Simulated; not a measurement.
All-electron atom: the curium ion Cm+ in [Rn] 5f7 7s2. Calculated with a radial shooting solver on a logarithmic mesh with Libxc functionals: scalar-relativistic Kohn-Sham, MS2 meta-GGA, spin-polarised, spherical densities, finite nucleus; open shells are filled with parallel spins first (spin-orbit coupling, left out, can overturn this in heavy ions); meta-GGA in the generalised Kohn-Sham scheme; Fermi nuclear charge, rms radius 5.8153 fm.

Local quantities along the radius. ELF = 1/(1 + alpha^2) is the electron localisation function; alpha = (tau - tau_W)/tau_unif compares the Pauli kinetic energy density with that of the uniform gas (summed over spins). tau is taken from the large components.

r (bohr)	ELF	alpha
0.0005249	1.000	0.01572
0.000616	1.000	0.01657
0.0007229	1.000	0.01760
0.0008415	1.000	0.01877
0.0009876	1.000	0.02025
0.001159	1.000	0.02207
0.00136	0.999	0.02431
0.001596	0.999	0.02713
0.001858	0.999	0.03052
0.00218	0.999	0.03511
0.002559	0.998	0.04115
0.003003	0.998	0.04927
0.003524	0.996	0.06046
0.004102	0.994	0.07533
0.004814	0.991	0.09785
0.005649	0.983	0.1315
0.006629	0.968	0.1831
0.007717	0.937	0.2591
0.009056	0.871	0.3846
0.01063	0.749	0.5789
0.01247	0.577	0.8565
0.01464	0.420	1.175
0.01704	0.343	1.385
0.01999	0.351	1.360
0.02346	0.446	1.115
0.02754	0.588	0.8371
0.03231	0.702	0.6511
0.03762	0.746	0.5832
0.04415	0.714	0.6330
0.0518	0.588	0.8371
0.06079	0.420	1.176
0.07134	0.349	1.364
0.08305	0.429	1.153
0.09746	0.598	0.8195
0.1144	0.700	0.6553
0.1342	0.661	0.7155
0.1575	0.468	1.067
0.1834	0.316	1.471
0.2152	0.396	1.235
0.2525	0.616	0.7900
0.2963	0.716	0.6304
0.3477	0.655	0.7262
0.4048	0.453	1.098
0.4751	0.302	1.521
0.5575	0.419	1.177
0.6542	0.616	0.7890
0.7678	0.629	0.7683
0.8938	0.526	0.9494
1.049	0.442	1.125
1.231	0.464	1.075
1.444	0.536	0.9310
1.682	0.546	0.9111
1.973	0.437	1.135
2.316	0.269	1.647
2.718	0.183	2.112
3.189	0.247	1.745
3.713	0.521	0.9586
4.357	0.816	0.4747
5.113	0.929	0.2763
6	0.966	0.1887
7.041	0.977	0.1531
8.197	0.975	0.1598
9.619	0.952	0.2240

On this mesh the ELF has minima near r = 0.017, 0.071, 0.18, 0.48, 1.0, 2.7 bohr, which separate the shells, and maxima near 0.038 (0.75), 0.11 (0.70), 0.30 (0.72), 0.77 (0.63), 1.7 (0.55), 7.0 (0.98).

The calculation behind this took 0.56 s of wall time on one thread (processor not recorded).
